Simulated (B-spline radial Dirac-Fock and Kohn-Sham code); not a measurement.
# Bh⁹⁵⁺: scattering cross sections and density moments

System: bohrium as Bh⁹⁵⁺, 1s2 2s2 2p6 3s2 (predicted ground configuration).

The run's input, task.json:

```json
{"items": [{
  "Z": 107,
  "q": 95,
  "cfg": [[1, 0, 2], [2, 0, 2], [2, 1, 6], [3, 0, 2]],
  "A": 270,
  "rrms": 5.9733,
  "do": ["scatter"],
  "s": [0.0, 0.05, 0.1, 0.15, 0.2, 0.25, 0.3, 0.35, 0.4, 0.45, 0.5, 0.6, 0.7, 0.8, 0.9, 1.0, 1.1, 1.2, 1.4, 1.6, 1.8, 2.0, 2.5, 3.0, 3.5, 4.0, 5.0, 6.0],
  "pz": [0, 0.1, 0.2, 0.3, 0.4, 0.5, 0.6, 0.8, 1.0, 1.2, 1.4, 1.6, 1.8, 2.0, 2.5, 3.0, 4.0, 5.0, 7.0, 10.0, 15.0, 20.0, 30.0, 40.0, 60.0, 100.0],
  "hv_scatter": [1000, 2000, 20000, 30000, 100000, 200000, 500000, 1000000]
}]}
```

Command: `python xray_run.py task.json out`

The computed values come from a B-spline atomic structure program: relativistic Hartree-Fock (Dirac-Fock) wave functions, averaged over the configuration.

```
Sum of ⟨r⟩                          : 0.5786 bohr
Sum of ⟨r²⟩                         : 0.04563 bohr²
Sum of ⟨1/r⟩                        : 654.03 per bohr
Langevin diamagnetic susceptibility : -0.0361 × 10⁻⁶ cm³/mol
Lamb shielding (α²/3)Σ⟨1/r⟩         : 11610 ppm
```

Coherent scattering is the Thomson cross section weighted by f₀², without anomalous dispersion; incoherent scattering is Klein-Nishina weighted by S. The Lamb formula is the non-relativistic shielding expression. Electron correlation is left out. A dash stands where the photon energy is too low for the impulse approximation behind that column.

| hν (keV) | coherent (b) | incoherent (b) | incoherent per electron (b) |
| --- | --- | --- | --- |
| 1 | 95.78 | – | – |
| 2 | 95.73 | – | – |
| 20 | 89.34 | – | – |
| 30 | 82.55 | – | – |
| 100 | 38.62 | 2.246 | 0.187 |
| 200 | 15.84 | 2.940 | 0.245 |
| 500 | 3.796 | 2.851 | 0.238 |
| 1000 | 1.122 | 2.319 | 0.193 |

Incoherent scattering overtakes coherent scattering between 500 and 1000 keV.
